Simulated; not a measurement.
Isomers of C3H9BSi, relaxed with PBE0-D4/def2-TZVP; electronic energies, one conformer each and not always the lowest. Functionals use def2-TZVPP; CBS adds triple-zeta CCSD(T) − MP2 to the MP2 limit of def2-TZVPP and def2-QZVPP.

(1) Order them by energy at frozen-core CCSD(T)/CBS, lowest first. (An estimate is asked.)
A. `C=CB(C)[SiH3]`
B. `C=C([SiH3])BC`
C. `CC1([SiH3])BC1`
D. `C[SiH]1BCC1`
E. `BC(=C)[SiH2]C`
F. `BC(=C)C[SiH3]`

(2) How do PBE0-D4, MP2/CBS(def2), r2SCAN-D4, B2PLYP place them (kJ/mol, against `C=C([SiH3])BC`)? (An estimate is asked.)

Results:

(1) B (0.0 kJ/mol), E (8.3 kJ/mol), A (22.3 kJ/mol), D (30.0 kJ/mol), F (45.9 kJ/mol), C (88.3 kJ/mol).

(2) The program gave:
```
          isomer  PBE0-D4  MP2/CBS(def2)  r2SCAN-D4  B2PLYP
 `BC(=C)C[SiH3]`     47.2           44.8       48.8    46.6
 `BC(=C)[SiH2]C`     11.7            6.6       11.6     8.8
`CC1([SiH3])BC1`     71.6           77.2       77.7    92.9
   `C[SiH]1BCC1`     11.0           25.3       23.5    40.1
 `C=CB(C)[SiH3]`     15.5           29.1       17.5    22.5
```

Wall times of runs on species here (14 atoms): PBE0-D4/def2-TZVPP single point (6 runs), 2.1 to 6.5 s each; PBE0-D4/def2-TZVP vibrational analysis (2 runs), 3.2 to 5.9 min each. They ran on 4 threads of various Arm Neoverse and Intel Xeon processors (where recorded). Some hosts were shared with other jobs. The program was a development build.
